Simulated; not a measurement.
All-electron atom: Eu2+ in [Xe] 4f7. All-electron calculation, scalar-relativistic Kohn-Sham, revPBE, spin-unpolarised, spherical densities, finite nucleus; Fermi nuclear charge, rms radius 5.1115 fm. Program: a radial shooting solver on a logarithmic mesh with Libxc functionals.

Unscreened Slater integrals over Kohn-Sham orbitals (hartree). Empty in this configuration: 6s.

integral       value
F0(4f,4f)    0.98998
F2(4f,4f)    0.45388
F4(4f,4f)    0.28165
F6(4f,4f)    0.20177
F0(4f,5p)    0.65767
F2(4f,5p)    0.23521
G2(4f,5p)    0.13565
G4(4f,5p)    0.10163
F0(4f,5s)    0.74009
G3(4f,5s)    0.15276
F0(4f,4d)     1.1477
F2(4f,4d)    0.53540
F4(4f,4d)    0.33873
G1(4f,4d)    0.62839
G3(4f,4d)    0.39170
G5(4f,4d)    0.27615
F0(4f,6s)    0.32670
G3(4f,6s)   0.015341
F0(5p,5p)    0.55772
F2(5p,5p)    0.30035
F0(5p,5s)    0.59843
G1(5p,5s)    0.39911
F0(5p,4d)    0.70072
F2(5p,4d)    0.19127
G1(5p,4d)   0.052561
G3(5p,4d)   0.051048
F0(5p,6s)    0.31096
G1(5p,6s)   0.026793
F0(5s,5s)    0.65220
F0(5s,4d)    0.80089
G2(5s,4d)   0.083485
F0(5s,6s)    0.31662
G0(5s,6s)   0.014637
F0(4d,4d)     1.3769
F2(4d,4d)    0.69990
F4(4d,4d)    0.46801
F0(4d,6s)    0.33394
G2(4d,6s)  0.0091495
F0(6s,6s)    0.25335

Derived for the open shells (J is the average intra-shell exchange parameter used in DFT+U). 4f: F4/F2 = 0.621, F6/F2 = 0.445, J = (286 F2 + 195 F4 + 250 F6)/6435 = 0.03655 hartree.

Cost: the calculation behind this took 0.12 s of wall time on one thread (processor not recorded).
